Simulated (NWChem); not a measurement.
```tsv
	SMILES	formula	geometry optimised at
A	CC(C)Cl	C3H7Cl	PBE0/def2-SVP
B	C(#C)B(O)C=C	C4H5BO	PBE0/def2-SVP
C	O=BB=O	B2O2	PBE0/def2-SVP
D	ClC(Cl)Br	CHBrCl2	PBE0/def2-SVP
```

Problem. Rank by dipole moment, lowest first, as NWChem gives it at B3LYP/def2-TZVP. Flexible species stand in one conformer each, which need not be the lowest.

Solution. C (0.00 D), D (1.03 D), B (1.70 D), A (2.13 D)
